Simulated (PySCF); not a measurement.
Isomers of C6H7ClO2, one GFN2-xTB conformer each. Single-point energies are computed at PBE0/pcSseg-1 (PySCF, gas phase, no added dispersion term), electronic only.

**Question.** Rank them by PBE0/pcSseg-1 energy, lowest first (kJ/mol).
A. `[CH2:1]=[CH:2][CH2:3]/[CH:4]=[C:5](/[Cl:6])[C:7](=[O:8])[OH:9]` with C1–C2–C3–C4 -123°, C2–C3–C4–C5 134°, C4–C5–C7–O8 8°, C5–C7–O9–H 180°
B. `[CH2:1]=[CH:2]/[C:3](=[CH:4]\[O:5][CH3:6])[C:7](=[O:8])[Cl:9]` with C1–C2–C3–C4 -179°, C3–C4–O5–C6 177°, C2–C3–C7–O8 4°
C. `[CH2:1]=[CH:2]/[C:3](=[CH:4]/[C:5](=[O:6])[Cl:7])[O:8][CH3:9]` with C1–C2–C3–C4 173°, C3–C4–C5–O6 -23°, C2–C3–O8–C9 165°
D. `[CH3:1][CH2:2][O:3][C:4](=[O:5])[C:6]#[C:7][CH2:8][Cl:9]` with C1–C2–O3–C4 84°, C2–O3–C4–O5 1°
E. `[CH2:1]=[C:2]([Cl:3])[C@@H:4]1[O:5][C@H:6]([CH3:7])[C:8]1=[O:9]` with C1–C2–C4–O5 0°

**Answer.** A (0.0), C (39.2), B (39.4), E (78.7), D (88.2).

As drawn, the lowest has an O–H bond and a C=C bond outside aromatic rings, which the highest lacks; the highest has a C≡C bond, which the lowest lacks. Neighbours about 10 kJ/mol apart or less (C=C/C(=C/C(=O)Cl)OC and C=C/C(=C\OC)C(=O)Cl; C=C(Cl)[C@@H]1O[C@H](C)C1=O and CCOC(=O)C#CCCl) can change places with a better method, another conformer or zero-point energy. GFN2-xTB itself gives, in the same order: 0.0, 13.8, 19.5, 35.6, 33.7. Both levels put the same isomer lowest; measured from each level's own lowest isomer, the values differ by up to 54.5 kJ/mol (CCOC(=O)C#CCCl: 33.7 against 88.2).

**Question.** Which frontier levels, dipoles and rotational constants go with these structures?

**Answer.** 
```
                     SMILES  HOMO (eV, PBE0/pcSseg-1)  LUMO (eV)  dipole (D)       A, B, C (MHz)
        C=CC/C=C(/Cl)C(=O)O                     -7.55      -1.68        0.72  2138, 801.0, 627.7
        C=C/C(=C/C(=O)Cl)OC                     -7.38      -2.30        4.06  2546, 768.6, 617.1
        C=C/C(=C\OC)C(=O)Cl                     -6.77      -1.81        5.67   1595, 1058, 639.5
C=C(Cl)[C@@H]1O[C@H](C)C1=O                     -7.30      -1.26        2.37   2341, 1019, 840.0
             CCOC(=O)C#CCCl                     -8.17      -1.67        1.82  3373, 464.5, 436.5
```

Time and hardware: 5 timed runs behind this (PBE0/pcSseg-1 NMR shielding; inputs of 16 atoms) took 29 s to 3.7 min of wall time each (median 89 s), on one thread of Arm Neoverse V1 or Intel Xeon at 2.5 GHz (where recorded). Some hosts were shared with other jobs, which can slow a run.
